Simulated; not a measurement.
CH3BO (SMILES B.[C-]#[O+]) moved off its minimum; all values from the program, cores frozen in correlated methods.
(charge 0, multiplicity 1)
```xyz
6

B     -1.20577    -0.11644    -0.33245
H     -1.88838    -0.48619     0.49983
H     -1.54361     1.09714    -0.73974
H     -1.21441    -0.83175    -1.27761
O      1.24576     0.13461     0.45314
C      0.21293    -0.04500     0.06611
```

### Question
Give the forces (eV/Å), the total energy and the dipole at CCSD(T)/cc-pVTZ.

### Answer

```csv
atom,Fx,Fy,Fz
B1,-1.472,1.910,-2.545
H2,-0.670,-0.543,1.409
H3,0.807,-1.578,0.687
H4,-0.022,-0.371,-0.447
O5,2.227,0.006,0.445
C6,-0.869,0.576,0.450
```
Energy -139.7197 hartree, dipole 1.93 D.
